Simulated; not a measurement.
Ionisation ladder of barium, from Ba I to Ba VII. Each ion is in the ground configuration listed by NIST, and IE = E(next ion) - E(this ion). All-electron calculation, Dirac Kohn-Sham, LDA (Slater exchange, Perdew-Wang correlation), spin-unpolarised, spherical densities, point nucleus; open shells are shared between the two j in proportion to 2j + 1. Program: a radial shooting solver on a logarithmic mesh with Libxc functionals.

[
 {"species": "Ba I", "configuration": "[Xe] 6s2", "IE, Delta-SCF (eV)": "5.537", "<r> HOMO (bohr)": "4.72", "IE, NIST (eV)": "5.212", "kind": "exp.", "error (eV)": "+0.326"},
 {"species": "Ba II", "configuration": "[Xe] 6s1", "IE, Delta-SCF (eV)": "10.164", "<r> HOMO (bohr)": "4.27", "IE, NIST (eV)": "10.004", "kind": "exp.", "error (eV)": "+0.160"},
 {"species": "Ba III", "configuration": "[Xe]", "IE, Delta-SCF (eV)": "36.702", "<r> HOMO (bohr)": "1.92", "IE, NIST (eV)": "35.844", "kind": "exp.", "error (eV)": "+0.858"},
 {"species": "Ba IV", "configuration": "[Kr] 4d10 5s2 5p5", "IE, Delta-SCF (eV)": "48.284", "<r> HOMO (bohr)": "1.85", "IE, NIST (eV)": "47.0", "kind": "semi-emp.", "error (eV)": "+1.284"},
 {"species": "Ba V", "configuration": "[Kr] 4d10 5s2 5p4", "IE, Delta-SCF (eV)": "60.429", "<r> HOMO (bohr)": "1.79", "IE, NIST (eV)": "58", "kind": "theory", "error (eV)": "+2.429"},
 {"species": "Ba VI", "configuration": "[Kr] 4d10 5s2 5p3", "IE, Delta-SCF (eV)": "73.069", "<r> HOMO (bohr)": "1.74", "IE, NIST (eV)": "71", "kind": "theory", "error (eV)": "+2.069"},
 {"species": "Ba VII", "configuration": "[Kr] 4d10 5s2 5p2", "IE, Delta-SCF (eV)": "86.139", "<r> HOMO (bohr)": "1.70", "IE, NIST (eV)": "86", "kind": "theory", "error (eV)": "+0.139"}
]

Reference values: NIST Atomic Spectra Database (exp. = measured, semi-emp. = semi-empirical, theory = theoretical value adopted there). The ionisation energy per charge of the ion left behind rises most, in proportion, at Ba III ([Xe]), from 5.082 to 12.234 eV. Against the entries that are not theoretical the mean signed error is +3.2 % and the largest +6.2 %. Spin polarisation and multiplet splitting are left out, so open shells lie too high by an amount that depends on their filling. Sharing an open shell by 2j + 1 raises it above the true ground level by a part of the spin-orbit splitting, which enters the differences from NIST.

Beside tabulated values, note that spin-unpolarised runs miss the spin-polarisation part of the exchange energy of open shells.

Timing: 8 timed runs behind this needed 0.21 to 5.5 s of wall time each (median 0.28 s), on one thread (processor not recorded).
